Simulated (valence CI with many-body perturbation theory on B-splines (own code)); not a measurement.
Bk74+: magnetic and hyperfine properties of the levels

Calculated by configuration interaction combined with many-body perturbation theory (CI+MBPT): five valence electrons over a frozen Dirac-Fock core [Ar], radial functions for each j: 7 s, 7 p, 8 d, 6 f, 4 g, 1 h, with the one-electron correlation potential Σ1 (screened to all orders), the two-electron term Σ2, the three-electron term Σ3, Breit, model QED; selected single and double excitations, second order for the rest, scaled by the run's own slope (own B-spline code, finite nucleus).

The last digits are not significant, and no measured levels were compared; by estimate large intervals hold to a few tenths of a per cent, small ones and those within an open d or f shell to about a per cent. Excitations out of the core, of the other parity, are not computed and may begin above about 362 eV (a cautious bound); beyond it only levels of the ground parity were kept, without lifetimes. Only levels of the ground parity were solved; by the run's estimate the other parity begins above the list, which can be wrong where configurations are misplaced.

A/g_I is the dipole constant over the nuclear g factor μ/I (μ in nuclear magnetons, uniformly magnetised nucleus), B/Q the quadrupole constant per barn. Both hold the static response of the core; the bare values leave it out. Large factors of s and p1/2 electrons are usually good to 5 to 10 %; those of open d and f shells near neutrality can be off by tens of per cent, and small factors of p3/2, d and f electrons come from cancelling terms and can be off by a factor of two or in sign, in half-filled shells by more. B is blank for J = 1/2, where it vanishes, and for nearly pure S terms. Energies count from the lowest level.

Levels are named by their leading jj configuration (3d3/2^4 stands for four electrons in 3d with j = 3/2), which in mixed levels can hold well under half, so a name can repeat and another be missing. Letters in brackets count levels of one name in rising energy.

```csv
Level,E (Ry),g,A/g_I (MHz),A/g_I bare,B/Q (MHz/b),B/Q bare
(3d3/2^4 3d5/2) J=5/2,0.000,1.207,99500,102000,206000,206000
(3d3/2^3 3d5/2^2) J=5/2 [a],17.466,1.298,55800,58800,64000,63600
(3d3/2^3 3d5/2^2) J=11/2,18.513,1.076,151000,152000,-28900,-30000
(3d3/2^3 3d5/2^2) J=7/2 [a],18.526,1.152,113000,115000,214000,215000
(3d3/2^3 3d5/2^2) J=3/2 [a],18.837,1.090,153000,155000,178000,178000
(3d3/2^3 3d5/2^2) J=9/2,19.240,1.114,133000,134000,225000,226000
(3d3/2^3 3d5/2^2) J=5/2 [b],19.744,1.109,136000,138000,-25100,-25000
(3d3/2^3 3d5/2^2) J=7/2 [b],20.147,1.047,165000,166000,-244000,-245000
(3d3/2^3 3d5/2^2) J=1/2,20.398,1.677,-85500,-79600,,
(3d3/2^3 3d5/2^2) J=3/2 [b],22.307,0.804,264000,264000,-252000,-253000
(3d3/2^2 3d5/2^3) J=5/2 [a],35.893,1.330,33100,36200,5780,5810
(3d3/2^2 3d5/2^3) J=11/2,36.680,1.082,145000,147000,1510,1530
(3d3/2^2 3d5/2^3) J=7/2 [a],36.793,1.198,94000,96200,-3560,-3580
(3d3/2^2 3d5/2^3) J=9/2 [a],36.942,1.130,124000,126000,-9590,-9630
(3d3/2^2 3d5/2^3) J=13/2,37.080,1.055,158000,159000,-14.5,0.0907
(3d3/2^2 3d5/2^3) J=1/2 [a],37.691,0.385,455000,452000,,
(3d3/2^2 3d5/2^3) J=3/2 [a],37.782,1.142,120000,122000,1020,962
(3d3/2^2 3d5/2^3) J=5/2 [b],37.801,1.013,176000,177000,-7960,-7920
(3d3/2^2 3d5/2^3) J=9/2 [b],38.286,1.083,145000,146000,2330,2340
(3d3/2^2 3d5/2^3) J=7/2 [b],38.519,0.968,196000,197000,-2290,-2300
(3d3/2^2 3d5/2^3) J=3/2 [b],38.788,0.854,245000,245000,9690,9800
(3d3/2^2 3d5/2^3) J=5/2 [c],38.898,1.040,164000,165000,6680,6640
(3d3/2^2 3d5/2^3) J=7/2 [c],39.491,1.013,176000,177000,2060,2050
(3d3/2^2 3d5/2^3) J=1/2 [b],39.579,1.721,-133000,-127000,,
(3d3/2^2 3d5/2^3) J=9/2 [c],40.422,1.096,139000,141000,27500,27600
(3d3/2^2 3d5/2^3) J=3/2 [c],42.118,1.164,110000,112000,-23500,-23600
(3d3/2^2 3d5/2^3) J=5/2 [d],42.630,1.163,110000,112000,20800,20900
```

Timing: the run behind this took 39 s (wall time) on one thread of Intel Xeon at 2.3 GHz. The host was shared, so the time is rough.
